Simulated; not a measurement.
Relaxation of W(SMe2)(CO)5 (C7H6O5SW) with RKS PBE-D4/def2-SVP.

```sh
$ dft run in.yaml --threads 4 --pin off --events-out ev --progress --plain --max-ram 6963MiB
```

```yaml
crystal:
  periodic: [false, false, false]
  atoms:
    - {symbol: W, position_ang: [0.548500, -0.018790, -1.118940]}
    - {symbol: S, position_ang: [0.431720, -0.005640, 1.521290]}
    - {symbol: C, position_ang: [-0.719260, -1.352990, 1.921530]}
    - {symbol: C, position_ang: [-0.653560, 1.398450, 1.909130]}
    - {symbol: H, position_ang: [-1.621760, -1.266950, 1.322310]}
    - {symbol: H, position_ang: [-0.957430, -1.305610, 2.981460]}
    - {symbol: H, position_ang: [-0.211740, -2.287460, 1.702080]}
    - {symbol: H, position_ang: [-1.555550, 1.354730, 1.304700]}
    - {symbol: H, position_ang: [-0.899610, 1.367760, 2.967770]}
    - {symbol: H, position_ang: [-0.098610, 2.305400, 1.688630]}
    - {symbol: C, position_ang: [0.624950, -0.032080, -3.095240]}
    - {symbol: O, position_ang: [0.666680, -0.040110, -4.237220]}
    - {symbol: C, position_ang: [2.546200, -0.034310, -0.998290]}
    - {symbol: O, position_ang: [3.682430, -0.036490, -0.949680]}
    - {symbol: C, position_ang: [-1.441830, 0.005300, -1.196880]}
    - {symbol: O, position_ang: [-2.582770, 0.024830, -1.252400]}
    - {symbol: C, position_ang: [0.578870, 1.976940, -1.122920]}
    - {symbol: O, position_ang: [0.598460, 3.116350, -1.149590]}
    - {symbol: C, position_ang: [0.534860, -2.014780, -1.095330]}
    - {symbol: O, position_ang: [0.529460, -3.154560, -1.102410]}
basis:
  gaussian: {orbitals: def2-SVP}
hamiltonian: {xc: pbe, dispersion: d4}
scf: {lower_state_search: "off"}
output: {orbitals: {seedname: orbitals}}
relax: {f_tol: 0.03, max_steps: 70}
```

It took 36 s on 4 threads of Arm Neoverse V2 on a shared host.

Positions (Å) and forces (eV/Å) at steps 1, 2, 3, 4, 5, 7 of 7:

```xyz
20
step=1 energy=-30217.8163 eV
W     0.548   -0.019   -1.119   -0.049   -0.018    1.069
S     0.432   -0.006    1.521    0.083   -0.003   -0.393
C    -0.719   -1.353    1.922    0.308    0.404    0.036
C    -0.654    1.398    1.909    0.292   -0.414    0.038
H    -1.622   -1.267    1.322   -0.550    0.013   -0.386
H    -0.957   -1.306    2.981   -0.162   -0.021    0.677
H    -0.212   -2.287    1.702    0.300   -0.580   -0.158
H    -1.556    1.355    1.305   -0.551    0.011   -0.389
H    -0.900    1.368    2.968   -0.166    0.033    0.679
H    -0.099    2.305    1.689    0.326    0.562   -0.157
C     0.625   -0.032   -3.095    0.011    0.012    1.944
O     0.667   -0.040   -4.237    0.074   -0.018   -2.636
C     2.546   -0.034   -0.998   -1.283    0.008   -0.176
O     3.682   -0.036   -0.950    2.932   -0.016    0.171
C    -1.442    0.005   -1.197    1.115   -0.008   -0.067
O    -2.583    0.025   -1.252   -2.725    0.037   -0.051
C     0.579    1.977   -1.123   -0.002   -1.199   -0.122
O     0.598    3.116   -1.150    0.040    2.846    0.010
C     0.535   -2.015   -1.095    0.030    1.204   -0.140
O     0.529   -3.155   -1.102   -0.024   -2.853    0.052
20
step=2 energy=-30218.2124 eV
W     0.589   -0.021   -1.147   -0.417    0.029   -0.204
S     0.318    0.000    1.444    0.284   -0.013    0.322
C    -0.770   -1.367    1.984   -0.020    0.195   -0.159
C    -0.706    1.418    1.975   -0.031   -0.193   -0.165
H    -1.742   -1.310    1.460   -0.059   -0.044   -0.009
H    -0.911   -1.321    3.081    0.020    0.043    0.010
H    -0.257   -2.304    1.716    0.060   -0.135   -0.051
H    -1.678    1.404    1.447   -0.054    0.046   -0.006
H    -0.853    1.383    3.071    0.020   -0.044    0.003
H    -0.149    2.328    1.705    0.063    0.132   -0.049
C     0.675   -0.034   -3.153    0.218   -0.011    0.198
O     0.715   -0.042   -4.317   -0.078    0.004   -0.124
C     2.666   -0.037   -1.058   -0.189    0.000    0.161
O     3.827   -0.042   -1.015   -0.049   -0.003   -0.055
C    -1.476    0.006   -1.231    0.028   -0.004   -0.017
O    -2.640    0.025   -1.269    0.145   -0.003    0.020
C     0.619    2.051   -1.180    0.039   -0.122    0.077
O     0.635    3.215   -1.203   -0.011   -0.094   -0.016
C     0.574   -2.094   -1.153    0.041    0.126    0.084
O     0.564   -3.258   -1.158   -0.008    0.092   -0.022
20
step=3 energy=-30218.2209 eV
W     0.513   -0.016   -1.104    0.529   -0.029   -0.026
S     0.448   -0.006    1.496   -0.471    0.023   -0.149
C    -0.704   -1.366    1.920   -0.069    0.037    0.178
C    -0.641    1.410    1.906   -0.070   -0.037    0.187
H    -1.634   -1.299    1.313    0.173    0.011    0.092
H    -0.940   -1.323    3.006    0.034   -0.028   -0.141
H    -0.177   -2.310    1.691   -0.026    0.000    0.006
H    -1.571    1.383    1.297    0.172   -0.022    0.092
H    -0.881    1.386    2.992    0.034    0.027   -0.141
H    -0.069    2.327    1.672   -0.024    0.002    0.006
C     0.660   -0.033   -3.106   -0.245    0.013   -0.096
O     0.720   -0.042   -4.272    0.089   -0.004    0.116
C     2.585   -0.036   -0.970    0.076    0.007   -0.057
O     3.746   -0.043   -0.917   -0.207   -0.003    0.009
C    -1.546    0.009   -1.206    0.059    0.006   -0.031
O    -2.711    0.027   -1.253    0.095   -0.005    0.023
C     0.566    2.051   -1.124   -0.109    0.005   -0.050
O     0.595    3.215   -1.146    0.033   -0.146    0.016
C     0.521   -2.085   -1.095   -0.111   -0.004   -0.048
O     0.523   -3.250   -1.099    0.037    0.147    0.012
20
step=4 energy=-30218.2342 eV
W     0.521   -0.017   -1.115    0.319   -0.017   -0.029
S     0.435   -0.005    1.480   -0.271    0.014   -0.058
C    -0.706   -1.362    1.933   -0.060    0.006    0.076
C    -0.643    1.407    1.920   -0.062   -0.005    0.079
H    -1.622   -1.329    1.307    0.089    0.014    0.070
H    -0.963   -1.272    3.009    0.021   -0.043   -0.063
H    -0.173   -2.315    1.756    0.002    0.049   -0.007
H    -1.558    1.411    1.291    0.089   -0.018    0.073
H    -0.907    1.338    2.996    0.022    0.042   -0.063
H    -0.066    2.334    1.737    0.000   -0.049   -0.008
C     0.656   -0.032   -3.116   -0.137    0.008   -0.094
O     0.719   -0.041   -4.281    0.049   -0.002    0.070
C     2.589   -0.037   -0.986    0.035    0.003   -0.027
O     3.750   -0.046   -0.930   -0.107   -0.002    0.001
C    -1.536    0.009   -1.214    0.033    0.002   -0.013
O    -2.700    0.025   -1.257    0.050   -0.003    0.015
C     0.566    2.048   -1.139   -0.047    0.010   -0.020
O     0.595    3.212   -1.162    0.011   -0.087    0.009
C     0.520   -2.083   -1.111   -0.049   -0.010   -0.018
O     0.523   -3.246   -1.117    0.013    0.089    0.006
20
step=5 energy=-30218.2489 eV
W     0.546   -0.018   -1.130    0.016   -0.001    0.021
S     0.391   -0.002    1.469   -0.075    0.004    0.011
C    -0.731   -1.362    1.950   -0.017   -0.021    0.027
C    -0.669    1.410    1.938   -0.017    0.021    0.027
H    -1.682   -1.304    1.383    0.075   -0.006    0.043
H    -0.920   -1.310    3.043    0.016   -0.015   -0.096
H    -0.211   -2.310    1.708   -0.035    0.054    0.010
H    -1.622    1.391    1.369    0.076    0.003    0.044
H    -0.862    1.374    3.031    0.017    0.014   -0.097
H    -0.107    2.332    1.690   -0.038   -0.053    0.011
C     0.668   -0.032   -3.133    0.011    0.000   -0.012
O     0.729   -0.041   -4.297   -0.006    0.000    0.013
C     2.612   -0.038   -1.005   -0.014    0.001    0.015
O     3.772   -0.047   -0.950   -0.014   -0.002   -0.004
C    -1.509    0.007   -1.224   -0.002    0.001   -0.022
O    -2.673    0.024   -1.262    0.017   -0.001    0.018
C     0.585    2.045   -1.152   -0.006   -0.017   -0.014
O     0.609    3.208   -1.174    0.000   -0.008    0.009
C     0.538   -2.081   -1.125   -0.006    0.018   -0.013
O     0.537   -3.244   -1.130    0.000    0.008    0.008
20
step=7 energy=-30218.2504 eV
W     0.546   -0.017   -1.130   -0.002    0.000   -0.009
S     0.386   -0.001    1.468   -0.002    0.001    0.000
C    -0.729   -1.365    1.946    0.006    0.004    0.000
C    -0.669    1.413    1.934    0.005   -0.005   -0.001
H    -1.684   -1.301    1.390   -0.005   -0.001   -0.003
H    -0.907   -1.328    3.038    0.000    0.000    0.004
H    -0.214   -2.307    1.686    0.001   -0.004   -0.001
H    -1.625    1.386    1.377   -0.005    0.001   -0.003
H    -0.850    1.392    3.026    0.000    0.000    0.004
H    -0.112    2.330    1.668    0.001    0.003   -0.001
C     0.671   -0.032   -3.132    0.004    0.000    0.001
O     0.732   -0.041   -4.296   -0.001    0.000   -0.001
C     2.610   -0.039   -0.997   -0.001    0.000    0.005
O     3.769   -0.050   -0.939    0.002   -0.001    0.001
C    -1.508    0.007   -1.222    0.000    0.001   -0.006
O    -2.673    0.023   -1.250   -0.002   -0.001    0.007
C     0.583    2.044   -1.151    0.000   -0.001    0.000
O     0.607    3.207   -1.168   -0.001    0.004    0.001
C     0.536   -2.079   -1.124   -0.001    0.002    0.000
O     0.533   -3.242   -1.125   -0.001   -0.004    0.000
```

In the def2 sets W takes a core potential; there is no spin–orbit coupling. The relaxation made no stability test and no search for a lower SCF solution.
